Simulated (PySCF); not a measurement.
Compound: C7H10.
Geometry (GFN2-xTB, Å), atoms numbered from 1 in this order:
```xyz
17
C7H10 angstrom
C      2.0932   -0.3945   -0.0126
C      0.7236   -0.0307    0.5335
C     -0.4224   -0.8872   -0.0375
C     -1.6598   -0.3464    0.6923
C     -1.4348    0.9209   -0.1087
C     -0.6371    0.1837   -1.1431
C      0.0671    1.1217   -0.2083
H      2.8233    0.3689    0.2491
H      2.4253   -1.3448    0.4008
H      2.0564   -0.4811   -1.0963
H      0.7613    0.0449    1.6248
H     -0.2875   -1.9512   -0.1985
H     -2.5777   -0.8537    0.4009
H     -1.6044   -0.2826    1.7800
H     -2.1325    1.7296   -0.2489
H     -0.7062    0.1327   -2.2123
H      0.5053    2.0817   -0.4250
```

Method used: PySCF 2.14.0, density-fitted response routines, TDDFT PBE0/def2-SVPD, vertical, gas phase, core orbitals frozen in the response.

Transition dipole moments from the ground state, in atomic units and in the frame of the coordinates above (overall signs are arbitrary), for the states with f of 0.002 or more among the lowest 6:

| state | E (eV) | μx | μy | μz |
| --- | --- | --- | --- | --- |
| S1 | 6.976 | -0.169 | 0.001 | 0.035 |
| S3 | 7.371 | -0.061 | -0.172 | -0.070 |
| S4 | 7.495 | 0.175 | 0.104 | -0.020 |
| S5 | 7.600 | -0.197 | 0.118 | -0.117 |
| S6 | 7.892 | 0.125 | -0.193 | 0.059 |

Question: What oscillator strength does each state have?

Answer: f = (2/3) ΔE |μ|² with ΔE in hartree (27.2114 eV).

| state | \|μ\|² (au) | \|μ\| (D) | f |
| --- | --- | --- | --- |
| S1 | 0.030 | 0.44 | 0.005 |
| S3 | 0.038 | 0.50 | 0.007 |
| S4 | 0.042 | 0.52 | 0.008 |
| S5 | 0.066 | 0.66 | 0.012 |
| S6 | 0.056 | 0.60 | 0.011 |

Question: Which bond between heavy atoms lies closest to the direction of the S5 transition dipole?

Answer: C2–C7, at 26° from it; next C3–C6 at 42°.

Question: What angle do the transition dipoles of S5 and S6 make?

Answer: |cos θ| = |μa·μb| / (|μa| |μb|) = 0.89, so θ ≈ 27° (taken between 0 and 90°, since the signs are arbitrary).

Question: What peak molar absorption coefficient would the strongest computed level give as a lone Gaussian band 0.4 eV wide at half height?

Answer: ε(max) = 2.175×10⁸ f / FWHM, with the width in cm⁻¹. S5: 2.175×10⁸ × 0.0124 / 3226 ≈ 830 L mol⁻¹ cm⁻¹.

The run took about 1.8 min of CPU time (grids of density and orbitals included) (one thread, shared machine).

Without π bonds the low states may be Rydberg-like; a valence basis with one diffuse set may place them up to an eV too high.
